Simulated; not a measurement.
Consider the substitution at a C–C bond: `Cc1ccc(C)nc1` + `CB(S)Br` → `CSB(C)Br` + `Cc1cccnc1`.

Computed with an electronic-structure code on PBE0-D4/def2-TZVP structures; ΔE is electronic, products minus reactants. CCSD(T)/CBS adds triple-zeta CCSD(T) − MP2 to the extrapolated MP2 energy (def2 sets, frozen cores). Functionals use def2-TZVPP. For Br outer-core shells are correlated without core-valence functions, which leaves a few kJ/mol of doubt a bond. Scalar relativity is left out up to krypton. Each species was taken in one conformer, which may not be the lowest.

`Cc1ccc(C)nc1`:

Cartesian coordinates in Å:
```
C -1.394 2.434 0.283
C -0.640 1.151 0.127
C -1.189 -0.078 0.471
C -0.446 -1.231 0.304
C 0.846 -1.143 -0.207
C 1.698 -2.356 -0.410
N 1.383 0.029 -0.540
C 0.657 1.126 -0.374
H -2.307 2.434 -0.318
H -1.690 2.597 1.323
H -0.788 3.286 -0.030
H -2.198 -0.132 0.869
H -0.860 -2.197 0.568
H 1.985 -2.444 -1.461
H 2.622 -2.269 0.167
H 1.181 -3.268 -0.110
H 1.137 2.061 -0.659
```

`CB(S)Br`:

Z-matrix (Å, degrees):
```
C
B 1 1.556
H 1 1.091 2 114.0
H 1 1.095 2 109.8 3 122.0
H 1 1.095 2 109.8 3 -122.0
S 2 1.785 1 126.2 3 0.0
Br 2 1.930 1 119.2 3 -180.0
H 6 1.345 2 96.9 1 0.0
```

`CSB(C)Br`:

Cartesian coordinates in Å:
```
C -1.958 0.849 -0.625
S -1.072 -0.556 0.079
B 0.641 -0.103 0.133
C 1.686 -1.114 0.695
Br 1.245 1.623 -0.492
H -3.011 0.572 -0.656
H -1.604 1.058 -1.632
H -1.830 1.732 -0.001
H 2.441 -1.336 -0.065
H 2.222 -0.671 1.540
H 1.239 -2.055 1.024
```

`Cc1cccnc1`:

```xyz
14

C     1.329   -1.136    1.126
C     0.313   -0.358    0.352
C     0.679    0.613   -0.574
C    -0.302    1.303   -1.262
C    -1.631    1.001   -1.002
N    -2.006    0.080   -0.125
C    -1.050   -0.573    0.526
H     1.959   -0.476    1.728
H     1.990   -1.697    0.460
H     0.849   -1.848    1.799
H     1.729    0.826   -0.753
H    -0.046    2.065   -1.989
H    -2.428    1.523   -1.525
H    -1.385   -1.323    1.240
```

```csv
level,ΔE (kJ/mol)
r2SCAN-D4,18.1
MP2/def2-QZVPP,17.4
SCS-MP2/def2-QZVPP,17.3
HF/CBS(def2),21.2
```

(1) What does CCSD(T)/CBS give? (An estimate is asked.)

Largest T1 diagnostic among the species: 0.011.

Answers

(1) The program gave: +16.9 kJ/mol. The listed levels differ from it by 1.2, 0.5, 0.4, 4.3 kJ/mol.

CCSD(T)/CBS has its own doubt, a few kJ/mol and more with outer-core shells, so smaller differences from it don't rank the levels.

Wall-clock times of runs on species here (8 to 17 atoms): PBE0-D4/def2-TZVPP single point (4 runs), 2.2 to 16 s each on 2 to 4 threads, plus one NVIDIA H100 GPU for 2 of the runs; CCSD(T)/def2-TZVPP single point (4 runs), 12 s to 4 min each on 2 to 4 threads, plus one NVIDIA H100 GPU for 3 of the runs; CCSD(T)/def2-QZVPP single point, 29 s on one NVIDIA H100 GPU, with 2 threads; PBE0-D4/def2-TZVP vibrational analysis (2 runs), 71 s to 2.9 min each on one NVIDIA H100 GPU, with 2 threads. They ran on AMD EPYC 7R13 or Arm Neoverse V2. The hosts and some GPUs were shared, so the times are rough. The program was a development build.
